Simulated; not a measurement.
Reaction (formal exchange of groups at the Si–C bond): `N[SiH2][CH2][GeH3]` + `CC(C)Cl` → `CC(Cl)[SiH2]N` + `C[CH2][GeH3]`

Isolated molecules relaxed with PBE0-D4/def2-TZVP; ΔE leaves out vibrations. CBS: MP2 limit from def2 TZ/QZ plus the TZ coupled-cluster correction, frozen cores. DFT in def2-TZVPP. B3LYP here is the variant with VWN-RPA as its local correlation; programs differ in this. For Ge outer-core shells are correlated without core-valence functions, which leaves a few kJ/mol of doubt a bond. Scalar relativity is left out up to krypton. One conformer a species, not always the lowest.

(1) Is it downhill or uphill in electronic energy at CCSD(T)/CBS, and by how much? (Best estimate.)

(2) What do these levels give: B3LYP, HF/def2-TZVPP, CCSD(T)/def2-TZVPP, HF/def2-QZVPP, SCS-MP2/def2-QZVPP, MP2/CBS(def2)? (An estimate is asked.)

Largest T1 diagnostic among the species: 0.011.

Results:

(1) The program gave: Uphill: ΔE = +0.33 eV.

(2) The calculation gave: B3LYP 0.29, HF/def2-TZVPP 0.35, CCSD(T)/def2-TZVPP 0.33, HF/def2-QZVPP 0.35, SCS-MP2/def2-QZVPP 0.33, MP2/CBS(def2) 0.34 eV.

Wall times of runs on species here (11 to 13 atoms): PBE0-D4/def2-TZVPP single point (4 runs), 1.9 to 4.1 s each; CCSD(T)/def2-TZVPP single point (4 runs), 76 s to 6.8 min each. They ran on 2 to 4 threads of Arm Neoverse V1 or Arm Neoverse V2. The hosts were shared, and the program was a development build.
